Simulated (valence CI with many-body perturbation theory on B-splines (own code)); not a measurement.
The numbers below are computed, except where a source is named.
# Db XCII: magnetic and hyperfine properties of the levels

Level of theory: relativistic CI+MBPT: four valence electrons over a frozen Dirac-Fock core [Ne], radial functions for each j: 11 s, 11 p, 9 d, 7 f, 5 g, 2 h, 1 i, with the one-electron correlation potential Σ1 (screened to all orders), the two-electron term Σ2, the three-electron term Σ3, Breit, model QED; selected single and double excitations, second order for the rest (own B-spline code, finite nucleus).

No measured spectrum was set against this ion. As an estimate, large intervals hold to a few tenths of a per cent, small ones and those within an open d or f shell to about a per cent.

A/g_I is the dipole constant over the nuclear g factor μ/I (μ in nuclear magnetons, uniformly magnetised nucleus), B/Q the quadrupole constant per barn. Both hold the static response of the core; the bare values leave it out. Large factors of s and p1/2 electrons are usually good to 5 to 10 %; those of open d and f shells near neutrality can be off by tens of per cent, and small factors of p3/2, d and f electrons come from cancelling terms and can be off by a factor of two or in sign, in half-filled shells by more. B is blank for J = 1/2, where it vanishes, and for nearly pure S terms. Energies count from the lowest level. Levels with J = 0 are left out.

Levels are named by their leading jj configuration (3d3/2^4 stands for four electrons in 3d with j = 3/2), which in mixed levels can hold well under half, so a name can repeat and another be missing. Letters in brackets count levels of one name in rising energy.

```
                         Level  E (Ry)      g  A/g_I (MHz)  A/g_I bare  B/Q (MHz/b)  B/Q bare
        (3s^2 3p1/2 3p3/2) J=1  152.33  1.475     -3260000    -3210000       845000    837000
        (3s^2 3p1/2 3p3/2) J=2  153.25  1.136      4750000     4690000      1640000   1630000
        (3s 3p1/2^2 3p3/2) J=2  174.87  1.457     1.08e+07    1.06e+07      1610000   1590000
        (3s 3p1/2^2 3p3/2) J=1  177.24  1.021     -7680000    -7540000       676000    671000
        (3s^2 3p1/2 3d3/2) J=2  177.58  0.753      4690000     4640000       378000    384000
        (3s^2 3p1/2 3d3/2) J=1  183.89  0.912     -5560000    -5450000       383000    382000
        (3s 3p1/2^2 3d3/2) J=1  200.73  0.460     -9950000    -9760000       154000    157000
        (3s 3p1/2^2 3d3/2) J=2  201.66  1.080     1.07e+07    1.06e+07       305000    311000
        (3s^2 3p1/2 3d5/2) J=2  209.78  1.265     -2540000    -2490000       248000    249000
        (3s^2 3p1/2 3d5/2) J=3  210.10  1.082      2920000     2880000       280000    282000
        (3s 3p1/2^2 3d5/2) J=3  232.41  1.310      7100000     6990000       272000    274000
        (3s 3p1/2^2 3d5/2) J=2  234.16  1.031     -6790000    -6650000       223000    225000
            (3s^2 3p3/2^2) J=2  306.66  1.302       766000      759000        46700     46200
    (3s 3p1/2 3p3/2^2) J=2 [a]  325.75  1.493      5550000     5470000       124000    122000
        (3s 3p1/2 3p3/2^2) J=3  328.06  1.290      9790000     9630000        89300     88700
    (3s 3p1/2 3p3/2^2) J=2 [b]  330.19  1.105      1870000     1850000        -6020     -5620
    (3s 3p1/2 3p3/2^2) J=1 [a]  330.61  1.216      4820000     4760000     -1030000  -1030000
    (3s 3p1/2 3p3/2^2) J=1 [b]  332.51  1.304     1.02e+07    1.00e+07       985000    976000
        (3s^2 3p3/2 3d3/2) J=3  334.43  1.053      1030000     1030000      1900000   1890000
        (3s^2 3p3/2 3d3/2) J=1  335.95  1.130      1240000     1230000      -887000   -881000
        (3s^2 3p3/2 3d3/2) J=2  336.20  1.039      -573000     -547000       -79200    -78400
(3s 3p1/2 3p3/2 3d3/2) J=2 [a]  349.79  1.068      2160000     2130000      -109000   -108000
(3s 3p1/2 3p3/2 3d3/2) J=1 [a]  350.55  1.075      3290000     3250000      -761000   -757000
(3s 3p1/2 3p3/2 3d3/2) J=3 [a]  351.23  1.092      6180000     6090000       728000    725000
    (3s 3p1/2 3p3/2 3d3/2) J=4  353.25  1.112      7740000     7620000      1870000   1860000
(3s 3p1/2 3p3/2 3d3/2) J=2 [b]  353.48  1.250      5930000     5840000       -86000    -87700
(3s 3p1/2 3p3/2 3d3/2) J=2 [c]  354.60  0.898      5320000     5250000      -579000   -571000
(3s 3p1/2 3p3/2 3d3/2) J=3 [b]  355.86  1.093      4750000     4690000      1220000   1220000
(3s 3p1/2 3p3/2 3d3/2) J=1 [b]  356.50  1.290     1.55e+07    1.52e+07       540000    537000
(3s 3p1/2 3p3/2 3d3/2) J=3 [c]  356.71  1.050      2720000     2690000      1550000   1550000
(3s 3p1/2 3p3/2 3d3/2) J=1 [c]  356.86  1.077     1.47e+07    1.45e+07       385000    384000
(3s 3p1/2 3p3/2 3d3/2) J=2 [d]  357.47  1.219      1330000     1320000       942000    932000
(3s 3p1/2 3p3/2 3d3/2) J=2 [e]  359.77  0.980      -772000     -743000       102000    105000
(3s 3p1/2 3p3/2 3d3/2) J=1 [d]  360.36  0.994     -2540000    -2480000      -644000   -641000
```

Timing: the run behind this took 3.6 min of wall time on one thread of Arm Neoverse V1. The host was shared, so the time is rough.
